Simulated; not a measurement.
Question: The mean radii <r> (bohr) of the occupied orbitals of an atom or ion are listed with their occupations. All-electron calculation, Dirac Kohn-Sham, PBE, spin-unpolarised, spherical densities, finite nucleus; Fermi nuclear charge, rms radius of each element as measured or else 0.836 A^(1/3) + 0.57 fm. Program: a radial shooting solver on a logarithmic mesh with Libxc functionals.

orbital  occ.      <r>
1s1/2       2  0.01480
2s1/2       2  0.06130
2p1/2       2  0.04994
2p3/2       4  0.05941
3s1/2       2   0.1559
3p1/2       2   0.1465
3p3/2       4   0.1621
3d3/2       4   0.1396
3d5/2       5   0.1443

Name the element and its charge. Open shells, if any, fill j = l - 1/2 first.

Answer: Z = 87, francium, charge +60: Fr60+ in [Ar] 3d9. The 1s radius gives Z: for a bare nucleus <r> = (2 gamma + 1)/(2Z) with gamma = sqrt(1 - (Z/c)^2), 0.01463 bohr for Z = 87, and screening makes it slightly larger (0.01480 here). The occupations add up to 27, and the charge is Z minus that.

The calculation behind this took 0.11 s of wall time on one thread (processor not recorded).
